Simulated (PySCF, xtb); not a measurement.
Al(Me)(OH)(PH2) (CH6AlOP), SMILES [CH3][Al]([OH])[PH2]. One conformer was computed; it need not be the lowest.

Harmonic wavenumbers (cm⁻¹) from xtb with GFN2-xTB at its own minimum, in rising order: 80, 93, 107, 147, 179, 376, 412, 484, 490, 514, 573, 593, 626, 884, 1130, 1290, 1454, 1459, 2183, 2265, 2940, 2949, 2961, 3764.

### Question
What does PySCF with B3LYP-D3(BJ)/def2-SVP give at its own minimum? (The exact figures need the calculation; the answer reports its results.)

### Answer
36, 90, 132, 183, 198, 377, 378, 514, 535, 591, 652, 659, 703, 873, 1091, 1214, 1427, 1428, 2361, 2374, 3017, 3099, 3121, 3926. Paired by order, the mean absolute difference is 65 cm⁻¹ and the zero-point energies are 40.0 and 41.4 kcal/mol.
